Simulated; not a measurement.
Input (CAM-B3LYP/def2-TZVPD):

Input:
```yaml
crystal:
  periodic: [false, false, false]
  atoms:
    - {symbol: La, position_ang: [-0.00000000, -0.00000000, -0.23655829]}
    - {symbol: O, position_ang: [0.00000000, 0.00000000, 1.68547780]}
basis:
  gaussian:
    orbitals: def2-TZVPD
hamiltonian:
  xc: {name: CAM-B3LYP}
total_charge: -1
```

End of the output:

```
integrals: 0.02 GiB planned
538 factors; their error is unknown
integrals: 0.05 GiB planned
181 factors; integrals over basis functions are off by at most 9.1e-5 eV
mean field: 0.23 GiB planned
mean field evaluation 1: about -2906.0846 eV, gradient 1.2e1 eV
mean field evaluation 2: about -2905.7859 eV, gradient 2.0e1 eV
mean field evaluation 4: about -2906.4905 eV, gradient 6.5e-1 eV
mean field evaluation 8: about -2906.5063 eV, gradient 7.8e-2 eV
mean field evaluation 16: about -2906.5063 eV, gradient 3.2e-5 eV
mean field -2906.50632672 eV, -106.8121374063 hartree, gradient 3.2e-5 eV, S^2 0.000000; 0 other end points of the search recorded, 0 dependent functions left out
reference -2906.50640494 eV, -106.8121402806 hartree; 10, 10 occupied and 73, 73 virtual orbitals, 538 factors
Total energy: -2906.50640494 eV, -106.8121402806 hartree
```
